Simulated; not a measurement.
Reactions of CH₇AlSSi (`[CH3][AlH][SiH2]S`).

Gas-phase electronic energies from the program, PBE0-D4/def2-TZVP geometries. CBS: MP2 limit from def2 TZ/QZ plus the TZ coupled-cluster correction, frozen cores. This one scheme is used for every species. Double bonds are as drawn, so ΔE can hold a change between cis and trans. DFT in def2-TZVPP. B3LYP here is the variant with VWN-RPA as its local correlation; programs differ in this. def2 core potentials past Kr. For Br, Te outer-core shells are correlated without core-valence functions, which leaves a few kJ/mol of doubt a bond. Scalar relativity is left out up to krypton. Each species was taken in one conformer, which may not be the lowest.

```
                                                                         reaction  B2PLYP (eV)  B3LYP-D4 (eV)  CCSD(T)/CBS(def2) (eV)
             `[CH3][AlH][SiH2]S` + `C/N=C/S` → `[CH3][AlH][SH]` + `C/N=C\[SiH2]S`        -1.31          -1.30                   -1.36
                    `[CH3][AlH][SiH2]S` + `CCCl` → `CC[SiH2]S` + `[CH3][AlH][Cl]`        -2.31          -2.26                   -2.31
      `[CH3][AlH][SiH2]S` + `C/N=C\[SiH3]` → `C/N=C\[SiH2]S` + `[CH3][AlH][SiH3]`        -0.02          -0.04                   -0.03
`[CH3][AlH][SiH2]S` + `[SiH3]N[SiH3]` → `[CH3][AlH][N]([SiH3])[SiH3]` + `[SiH3]S`        -1.09          -1.09                   -1.11
               `[CH3][AlH][SiH2]S` + `C[SiH3]` → `C[SiH2][SiH2]S` + `[CH3][AlH2]`         0.07           0.03                    0.06
                      `[CH3][AlH][SiH2]S` + H₂Te → `S[SiH2][TeH]` + `[CH3][AlH2]`        -0.57          -0.56                   -0.59
                `[CH3][AlH][SiH2]S` + `C=CBr` → `[SiH3]S` + `C=[C](Br)[AlH][CH3]`        -0.19          -0.17                   -0.18
              `[CH3][AlH][SiH2]S` + `COB(N)Br` → `CO[SiH2][AlH][CH3]` + `NB(S)Br`         0.44           0.43                    0.45
                  `[CH3][AlH][SiH2]S` + `NC=C=S` → `[NH2][AlH][SiH2]S` + `CC=C=S`        -1.51          -1.47                   -1.51
            `[CH3][AlH][SiH2]S` + `C[SiH2]CF` → `[CH3][AlH][SiH2]C` + `FC[SiH2]S`         0.06           0.06                    0.06
```

Largest T1 diagnostic: 0.016, for `NC=C=S`.

Wall-clock times of runs on species here (3 to 15 atoms): PBE0-D4/def2-TZVPP single point (28 runs), 0.25 to 4.9 s each on 2 to 4 threads, plus one NVIDIA H100 GPU for one of the runs; B3LYP-D4/def2-TZVPP single point (28 runs), 0.35 to 8 s each on 2 to 4 threads, plus one NVIDIA H100 GPU for one of the runs; CCSD(T)/def2-TZVPP single point (28 runs), 0.75 s to 17 min each on 2 to 4 threads, plus one NVIDIA H100 GPU for 4 of the runs; PBE0-D4/def2-TZVP vibrational analysis (21 runs), 1.5 s to 3.1 min each on 2 to 4 threads. They ran on various AMD EPYC, Arm Neoverse and Intel Xeon processors (where recorded). Some hosts and some GPUs were shared, and the program was a development build.
